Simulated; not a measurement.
Reactions of B2H6OSi, SMILES `BO[SiH2]B`.

Calculated with an electronic-structure code (gas phase, PBE0-D4/def2-TZVP geometries, no zero-point term in ΔE). CBS: MP2 limit from def2 TZ/QZ plus the TZ coupled-cluster correction, frozen cores. This one scheme is used for every species. Functionals use def2-TZVPP. For Ge outer-core shells are correlated without core-valence functions, which leaves a few kJ/mol of doubt a bond. Scalar relativity is left out up to krypton. Each species was taken in one conformer, which may not be the lowest. Close contacts that the SMILES don't draw, and that count in the energies: H···Al 1.92 Å in `B[S][Al]([F])[F]`.

```tsv
reaction	CCSD(T)/CBS(def2) (kJ/mol)
`BO[SiH2]B` + `[CH3][AlH][OH]` → `B[O][AlH][CH3]` + `B[SiH2]O`	0
`BO[SiH2]B` + `[F][Al]([F])[SH]` → `B[S][Al]([F])[F]` + `BO[SiH3]`	?
`BO[SiH2]B` + `NC(=O)S` → `BNC(=O)S` + `B[SiH2]O`	?
`BO[SiH2]B` + `C1N[SiH2]1` → `BN1C[SiH2]1` + `B[SiH2]O`	-2
`BO[SiH2]B` + `OCO[SiH3]` → `BOCO[SiH3]` + `B[SiH2]O`	-6
`BO[SiH2]B` + `C=CCC` → `BC(=C)CC` + `BO[SiH3]`	-47
`BO[SiH2]B` + H–F → `B[SiH2]F` + `BO`	-44
`BO[SiH2]B` + GeH₄ → `B[SiH2][GeH3]` + `BO`	52
`BO[SiH2]B` + `N[SiH]([SiH3])S` → `BN[SiH]([SiH3])S` + `BO[SiH3]`	?
`BO[SiH2]B` + `BNC` → `BN(B)C` + `B[SiH2]O`	43
```

(1) Fill in the missing values. (An estimate is asked.)

Largest T1 diagnostic: 0.016, for `BNC(=O)S`.

Results:

(1) The program gave: `BO[SiH2]B` + `[F][Al]([F])[SH]` → `B[S][Al]([F])[F]` + `BO[SiH3]`: -122.1 kJ/mol; `BO[SiH2]B` + `NC(=O)S` → `BNC(=O)S` + `B[SiH2]O`: +14.1 kJ/mol; `BO[SiH2]B` + `N[SiH]([SiH3])S` → `BN[SiH]([SiH3])S` + `BO[SiH3]`: -169.6 kJ/mol.

Wall times of runs on species here (2 to 14 atoms): PBE0-D4/def2-TZVPP single point (24 runs), 0.15 to 4.3 s each; PBE0-D4/def2-TZVP vibrational analysis (22 runs), 1.2 s to 3.2 min each. They ran on 2 to 4 threads of various AMD EPYC, Arm Neoverse and Intel Xeon processors (where recorded). Some hosts were shared, and the program was a development build.
